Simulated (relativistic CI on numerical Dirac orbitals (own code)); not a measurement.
## Forbidden transitions in Db XXXV

Computed by Dirac-Coulomb-Breit CI, KLI orbitals optimised for each configuration, model QED (radiative potential, 1s self-energy scaled to tabulated hydrogen-like ionisation energies), unscaled Slater integrals (own radial code, finite nucleus).

Configurations in the expansion (outside the closed core [Kr] 4d10 4f14): 5s2.5p6.5d3, 5s2.5p6.5d2.5f, 5s2.5p5.5d4, 5s2.5p6.5d2.5g, 5s2.5p6.5d2.6s, 5s2.5p5.5d3.5f, 5s.5p6.5d4, 5s2.5p6.5d.5f.6s, 5s2.5p6.5d2.6p, 5s2.5p5.5d3.5g, 5s.5p6.5d3.5f, 5s2.5p6.5d.6s.6p, 5s2.5p6.5d.5f.5g, 5s2.5p6.5d2.6d, 5s2.5p5.5d3.6s, 5s.5p6.5d3.5g, 5s2.5p6.5d.5g.6p, 5s2.5p6.5d2.6f, 5s2.5p6.5d2.7s, 5s2.5p6.5d2.7p, 5s2.5p6.5d2.6g, 5s.5p6.5d2.5f.6s, 5s2.5p6.5d2.7d, 5s2.5p6.5d.5f2, 5s2.5p6.5f3, 5s2.5p6.5f2.5g, 5s2.5p6.5f2.6s, 5s2.5p5.5d.5f3, 5s2.5p6.5d.6s2, 5s2.5p6.5f.6s2, 5s2.5p6.5g.6s2, 5s2.5p5.5d.5f.6s2, 5s2.5p6.5d.6p2, 5s2.5p6.5f.6p2, 5s2.5p6.5g.6p2, 5s2.5p6.6s.6p2, 5s2.5p5.5d.5f.6p2. Double excitations out of closed p, d and f shells are left out; levels of such configurations are missing from the list, as are those of other unlisted configurations, and high levels can miss mixing partners. These lack a partner that the ground configuration has and come out too high: 5s2.5p6.5d2.6p, 5s2.5p5.5d3.5g, 5s.5p6.5d3.5f, 5s2.5p6.5d2.6d, 5s2.5p5.5d3.6s.

| λ vac (Å) | Lower | Upper | Type | A (s⁻¹) | gf | Branching (%) |
| --- | --- | --- | --- | --- | --- | --- |
| 47.303 | 5s2.5p6.5d3 4F_3/2 [1] | 5s2.5p6.5d2.6s 4P_1/2 [190] | E2 | 9.52e+07 | 6.39e-05 | 30.5 |
| 48.161 | 5s2.5p6.5d3 4F_5/2 [2] | 5s2.5p6.5d2.6s 4F_7/2 [213] | E2 | 6.97e+07 | 1.94e-04 | 24.3 |
| 48.403 | 5s2.5p6.5d3 4F_3/2 [1] | 5s2.5p6.5d2.6s 4F_5/2 [179] | E2 | 1.11e+08 | 2.33e-04 | 35.7 |
| 48.471 | 5s2.5p6.5d3 4P_3/2 [3] | 5s2.5p6.5d2.6s 4F_7/2 [213] | E2 | 2.82e+07 | 7.94e-05 | 9.8 |
| 48.605 | 5s2.5p6.5d3 4F_3/2 [1] | 5s2.5p6.5d2.6s 4F_3/2 [177] | E2 | 4.13e+07 | 5.85e-05 | 19.0 |
| 48.765 | 5s2.5p6.5d3 2H_9/2 [4] | 5s2.5p6.5d2.6s 4F_7/2 [213] | E2 | 1.47e+07 | 4.20e-05 | 5.1 |
| 48.771 | 5s2.5p6.5d3 2G_7/2 [5] | 5s2.5p6.5d2.6s 4F_7/2 [213] | E2 | 2.08e+07 | 5.93e-05 | 7.3 |
| 52.051 | 5s2.5p6.5d3 4F_5/2 [2] | 5s2.5p6.5d2.6s 4P_1/2 [190] | E2 | 2.47e+07 | 2.00e-05 | 7.9 |
| 53.386 | 5s2.5p6.5d3 4F_5/2 [2] | 5s2.5p6.5d2.6s 4F_5/2 [179] | E2 | 2.14e+07 | 5.48e-05 | 6.9 |
| 53.631 | 5s2.5p6.5d3 4F_5/2 [2] | 5s2.5p6.5d2.6s 4F_3/2 [177] | E2 | 5.37e+07 | 9.27e-05 | 24.7 |
| 53.734 | 5s2.5p6.5d3 4F_7/2 [8] | 5s2.5p6.5d2.6s 4F_7/2 [213] | E2 | 3.41e+07 | 1.18e-04 | 11.9 |
| 53.767 | 5s2.5p6.5d3 4P_3/2 [3] | 5s2.5p6.5d2.6s 4F_5/2 [179] | E2 | 8.08e+06 | 2.10e-05 | 2.6 |
| 54.016 | 5s2.5p6.5d3 4P_3/2 [3] | 5s2.5p6.5d2.6s 4F_3/2 [177] | E2 | 4.63e+07 | 8.11e-05 | 21.3 |
| 54.099 | 5s2.5p6.5d3 4F_9/2 [9] | 5s2.5p6.5d2.6s 4F_7/2 [213] | E2 | 4.38e+07 | 1.54e-04 | 15.3 |
| 54.130 | 5s2.5p6.5d3 2H_9/2 [4] | 5s2.5p6.5d2.6s 4F_5/2 [179] | E2 | 9.12e+07 | 2.40e-04 | 29.4 |
| 54.136 | 5s2.5p6.5d3 2G_7/2 [5] | 5s2.5p6.5d2.6s 4F_5/2 [179] | E2 | 4.93e+07 | 1.30e-04 | 15.9 |
| 54.388 | 5s2.5p6.5d3 2G_7/2 [5] | 5s2.5p6.5d2.6s 4F_3/2 [177] | E2 | 3.43e+07 | 6.08e-05 | 15.8 |
| 54.417 | 5s2.5p6.5d3 4P_1/2 [6] | 5s2.5p6.5d2.6s 4F_3/2 [177] | E2 | 2.53e+07 | 4.49e-05 | 11.6 |
| 54.420 | 5s2.5p6.5d3 2D_5/2 [7] | 5s2.5p6.5d2.6s 4P_1/2 [190] | E2 | 1.42e+08 | 1.26e-04 | 45.6 |
| 54.779 | 5s2.5p6.5d3 2H_11/2 [13] | 5s2.5p6.5d2.6s 4F_7/2 [213] | E2 | 1.91e+07 | 6.86e-05 | 6.7 |

Terms are leading LS components. Brackets give the number of a level in order of energy, since labels repeat. The list gives strong lines, with weight on those to low levels, among the lowest 400 of 9538 levels, so that lines to higher ones, which can be the strongest, are missing. Levels whose partners in the same complex of configurations lie outside the list can be far off, and so can their lines. Rates are taken at the computed energies, electric ones in the length gauge.

At this charge energies of transitions that change n are usually good to better than 1 %, and those within a shell (Δn = 0) to a few per cent. Terms inside the open d or f shell come out 10 to 20 % too wide with unscaled integrals.

LS names give the leading component of a level, which can be under half, so a name can repeat, a term be missing and a line seem to break the LS rules.

Cost: the run behind this took 18 s (wall time) on one thread of Intel Xeon Platinum 8375C (Ice Lake). The host was shared with other jobs.
